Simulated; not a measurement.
def2 core potentials replace the inner electrons of Sn. The geometry is a symmetric top (two equal second moments of its nuclear charge) and had no frequency check at the DFT level, so a distortion to lower symmetry isn't ruled out.

Species: CCl$_{3}$F$_{3}$Sn, SMILES `F[C](F)(F)[Sn]([Cl])([Cl])[Cl]` (charge 0, multiplicity 1).

Give a relaxed geometry from PBE0-D3(BJ)/def2-SVP.

the end point of this relaxation (outside a Z-matrix the atoms follow the SMILES, hydrogens last).
Z-matrix (Å, degrees):
```
Sn
C 1 2.2080
F 2 1.3272 1 110.29
F 2 1.3272 3 108.64 1 120.99
F 2 1.3272 3 108.64 4 118.02
Cl 1 2.3220 2 110.10 3 179.75
Cl 1 2.3220 2 110.10 3 -60.25
Cl 1 2.3220 2 110.09 3 59.75
```
